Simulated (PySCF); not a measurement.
C₂H₈O₂Si.
Numbering: `[CH3:1][O:2][CH2:3][O:4][SiH3:5]` (hydrogens: H6, H7, H8 on C1; H9, H10 on C3; H11, H12, H13 on Si5)

Geometry (PBE0-D3(BJ)/def2-SVP, Å), atoms numbered from 1 in this order:
```
atom  x, y, z in Å
C1    -1.659    0.169   -0.846
O2    -0.670   -0.814   -0.691
C3    -0.231   -0.978    0.613
O4     0.535    0.095    1.065
Si5    1.845    0.664    0.184
H6    -1.310    1.164   -0.520
H7    -1.915    0.216   -1.913
H8    -2.571   -0.085   -0.272
H9     0.359   -1.912    0.615
H10   -1.084   -1.081    1.311
H11    2.638    1.494    1.132
H12    1.415    1.511   -0.968
H13    2.665   -0.480   -0.318
```

Method: PBE0-D3(BJ)/def2-SVP geometry optimisation, gas phase (PySCF).

Masses are those of the commonest isotopes; rigid-rotor values at the optimised geometry. The values belong to one conformer with, in the numbering `[CH3:1][O:2][CH2:3][O:4][SiH3:5]`, C1–O2–C3–O4 -71°, O2–C3–O4–Si5 -52°.

Problem. Give the principal moments of inertia and the rotational constants in GHz.

Solution. Ia = 64.63, Ib = 211.11, Ic = 236.31 u·Å²; 505379 MHz·u·Å²/I gives 7820, 2394 and 2139 MHz, that is A = 7.8197, B = 2.3939, C = 2.1387 GHz.

Problem. What kind of rotor is it?

Solution. A near-prolate asymmetric top. Ray's parameter κ = (2B − A − C)/(A − C) = -0.910; −1 is the prolate and +1 the oblate limit.

Problem. Is it planar, by Δ = Ic − Ia − Ib?

Solution. Not planar: Δ = Ic − Ia − Ib = -39.43 u·Å². For a rigid frame Δ = −2 Σ m c², so Σ m c² = 19.72 u·Å² lies off the ab plane: 6.39 from hydrogen and 13.33 from heavier atoms. The atom farthest from that plane is 1.53 Å away.

Problem. Where do the levels up to J = 3 lie, in cm⁻¹?

Solution. Above 0(0,0):
J = 1: 1(0,1) 0.1512, 1(1,1) 0.3322, 1(1,0) 0.3407
J = 2: 2(0,2) 0.4533, 2(1,2) 0.6260, 2(1,1) 0.6516, 2(2,1) 1.1945, 2(2,0) 1.1948
J = 3: 3(0,3) 0.9057, 3(1,3) 1.0667, 3(1,2) 1.1177, 3(2,2) 1.6481, 3(2,1) 1.6496, 3(3,1) 2.5745, 3(3,0) 2.5745

Problem. Which types of transition are allowed, and where do some lines up to J = 2 fall?

Solution. The dipole components are |μa| = 0.74 D, |μb| = 0.13 D, |μc| = 0.33 D. The squared components, which scale the intensities, stand as 1.00 : 0.03 : 0.20 (a : b : c). Some lines, for components of 0.1 D or more:

| type | branch | J(Ka,Kc) | MHz | lower level (cm⁻¹) |
| --- | --- | --- | --- | --- |
| a | Q | 2(1,1) ← 2(1,2) | 766 | 0.626 |
| b | R | 2(0,2) ← 1(1,1) | 3631 | 0.332 |
| c | Q | 2(1,2) ← 2(0,2) | 5179 | 0.453 |
| c | Q | 1(1,1) ← 1(0,1) | 5426 | 0.151 |
| b | Q | 1(1,0) ← 1(0,1) | 5681 | 0.151 |
| b | Q | 2(1,1) ← 2(0,2) | 5945 | 0.453 |
| a | R | 2(1,2) ← 1(1,1) | 8810 | 0.332 |
| a | R | 2(0,2) ← 1(0,1) | 9056 | 0.151 |
| a | R | 2(1,1) ← 1(1,0) | 9320 | 0.341 |
| b | R | 1(1,1) ← 0(0,0) | 9958 | 0.000 |
| c | R | 1(1,0) ← 0(0,0) | 10214 | 0.000 |
| b | R | 2(1,2) ← 1(0,1) | 14236 | 0.151 |
| c | R | 2(1,1) ← 1(0,1) | 15001 | 0.151 |
| c | Q | 2(2,1) ← 2(1,1) | 16277 | 0.652 |
| b | Q | 2(2,0) ← 2(1,1) | 16286 | 0.652 |
| b | Q | 2(2,1) ← 2(1,2) | 17043 | 0.626 |
| b | R | 2(2,1) ← 1(1,0) | 25598 | 0.341 |
| c | R | 2(2,0) ← 1(1,0) | 25607 | 0.341 |
| c | R | 2(2,1) ← 1(1,1) | 25853 | 0.332 |
| b | R | 2(2,0) ← 1(1,1) | 25862 | 0.332 |

Problem. Estimate the classical rotational partition function at 10 K, 200 K and 298.15 K.

Solution. Point group C1, symmetry number σ = 1; q = (√π/σ)·√((kT/h)³/(ABC)), k/h = 20836.6 MHz/K: 843 at 10 K, 75400 at 200 K, 137000 at 298.15 K.

No PBE0-D3(BJ)/def2-SVP frequencies stand behind this structure, so it isn't proved a minimum. Constants of a rigid frame at the computed geometry: no zero-point averaging, no centrifugal distortion. A rigid rotor knows nothing of internal rotation, which can split or shift real lines.

Hardware: Arm Neoverse N1, one thread, shared host with 64 logical CPUs at a one-minute load of 42. Cost: 2.5 min wall, 0.49 GiB resident at most. This is the geometry optimisation.
